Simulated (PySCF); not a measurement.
Simulated absorption spectrum

Species: CoCp(PH3)2, C5H11CoP2 (singlet state).
Geometry (PBE0-D3(BJ)/def2-SVP, Å), atoms numbered from 1 in this order:
```
atom  x, y, z in Å
Co1   -0.002    0.010   -0.129
C2    -1.165    0.297    1.521
C3    -0.080    1.216    1.582
C4     1.108    0.441    1.533
C5     0.757   -0.957    1.541
C6    -0.648   -1.046    1.542
H7    -2.222    0.564    1.527
H8    -0.148    2.301    1.628
H9     2.125    0.834    1.547
H10    1.460   -1.789    1.544
H11   -1.241   -1.960    1.545
P12    1.539    0.024   -1.539
H13    2.698   -0.793   -1.355
H14    2.286    1.208   -1.853
H15    1.306   -0.340   -2.900
P16   -1.541    0.002   -1.540
H17   -1.303   -0.350   -2.903
H18   -2.313    1.171   -1.844
H19   -2.681   -0.842   -1.358
```

Theory: TDDFT B3LYP/def2-SVPD, vertical, gas phase, core orbitals frozen in the response in PySCF 2.14.0, density-fitted response routines.

Computed states:

```tsv
state	E (eV)	f
S1	1.75	0.0000
S2	2.17	0.0050
S3	2.57	0.0001
S4	3.14	0.0000
S5	3.65	0.0009
S6	3.70	0.031
S7	3.72	0.0018
S8	3.94	0.053
S9	4.36	0.0002
S10	4.37	0.0059
S11	4.40	0.0001
S12	4.41	0.0003
S13	4.62	0.026
S14	4.64	0.0004
S15	4.74	0.0000
```

Broadening: Gaussians 0.3 eV wide at half height, area fixed by f = 4.319×10⁻⁹ ∫ε dν̃. The width is an assumption, not a result. The curve ends short of the highest state used, and states not computed would add to its high-energy end.

(1) What does the envelope look like, and where are its maxima?

(2) Coming from long wavelengths, where does ε first pass 100 L mol⁻¹ cm⁻¹?

(3) On this curve, what absorbance would a 10⁻⁴ mol/L sample give at 405 nm over a 1 cm path?

(4) Does any computed singlet lie in the visible range?

Answers

(1) 
E (eV), ε (L mol⁻¹ cm⁻¹) and a bar:
```
     1.30          0 
     1.43          0 
     1.55          1 
     1.67          2 
     1.79          6 
     1.92         62 
     2.04        258 #
     2.16        444 ##
     2.29        296 ##
     2.41         86 
     2.53         20 
     2.66          9 
     2.78          3 
     2.90          1 
     3.03          1 
     3.15          2 
     3.27         11 
     3.40        188 #
     3.52       1126 ######
     3.64       3007 #################
     3.77       4625 #########################
     3.89       5460 ##############################
     4.01       4230 #######################
     4.14       1470 ########
```

Maxima: 570 nm (2.17 eV), ε about 450, made up of S2 (100%); 318 nm (3.90 eV), ε about 5500, made up of S6 (16%) and S8 (83%) (ε in L mol⁻¹ cm⁻¹; maxima over ε = 5, shares over 10%).

(2) At about 634 nm (1.95 eV), 0.20 eV above S1.

(3) 405 nm is 3.061 eV, where ε is about 1.5 L mol⁻¹ cm⁻¹, so A = ε c l ≈ 0.00015 (Beer–Lambert, with the gas-phase spectrum and the assumed width).

(4) 4 computed singlets (S1 to S4) lie in the visible range (380 to 750 nm), the largest f among them at 570 nm, f = 0.0050; light of that wavelength is yellow-green, and its complementary colour is violet; a Tamm–Dancoff triplet lies at 695 nm, without intensity as long as spin–orbit coupling is left out.

The TDDFT B3LYP/def2-SVPD run behind this (19 atoms in its input) needed 1.8 min (wall time) on 2 threads of AMD EPYC 7B13, with a peak memory of 1.7 GiB. The host was shared with other jobs, which can slow a run.
